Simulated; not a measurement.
Series CuX(AsMe3): PBE0-D4/def2-TZVP single points on relaxed structures, gas phase. Binding counts from free atoms in the multiplicity of their measured ground term, without zero-point energy. Names give formal oxidation states. The structures are stationary points that may keep the symmetry of their start. Remarks come from the PBE and PBE0 runs and from stability tests at other levels; not every state was tested. HOMO above LUMO (over both spins in singlets and doublets, within one spin in higher multiplets; at PBE or PBE0), or a gap under 0.15 eV within one spin, warns that the state may not be the lowest or that an electron is smeared out.

| species | atoms | state | geometry | HOMO (eV) | LUMO (eV) | gap (eV) | vertical IE (eV) | vertical triplet (eV) | binding per atom (eV) | point group (within 0.1 Å) | remarks |
| --- | --- | --- | --- | --- | --- | --- | --- | --- | --- | --- | --- |
| Cu(AsMe3)(CN) (C4H9AsCuN) | 16 | singlet | r2SCAN-D4/def2-SVP | -7.25 | -0.58 | 6.66 | 9.14 | 4.71 | 3.90 | C3v | gap within one spin near zero at PBE or PBE0 (+1 doublet) |
| Cu(AsMe3)Me (C4H12AsCu) | 18 | singlet | PBE-D4/def2-SVP | -5.45 | 0.10 | 5.54 | 7.35 | 4.19 | 3.63 | C3 | – |

(1) Estimate the rows for Cu(AsMe3)H (C3H10AsCu) (singlet, PBE-D4/def2-SVP geometry).

(1) 
```csv
species,atoms,state,geometry,HOMO (eV),LUMO (eV),gap (eV),vertical IE (eV),vertical triplet (eV),binding per atom (eV),point group (within 0.1 Å)
Cu(AsMe3)H (C3H10AsCu),15,singlet,PBE-D4/def2-SVP,-5.75,-0.01,5.74,7.81,4.25,3.49,C3v
```

The gap (eV) runs from 5.54 (Cu(AsMe3)Me) to 6.66 (Cu(AsMe3)(CN)). The vertical IE (eV) runs from 7.35 (Cu(AsMe3)Me) to 9.14 (Cu(AsMe3)(CN)). The vertical triplet (eV) runs from 4.19 (Cu(AsMe3)Me) to 4.71 (Cu(AsMe3)(CN)).

Cost: 12 of the runs behind this (inputs of 15 to 18 atoms) needed 3.7 s to 2.4 min of wall time each (median 10 s), on 2 to 4 threads of various AMD EPYC, Arm Neoverse and Intel Xeon processors, plus one NVIDIA H100 GPU for 4 of the runs. The hosts and some GPUs were shared, so the times are rough. The program was a development build.
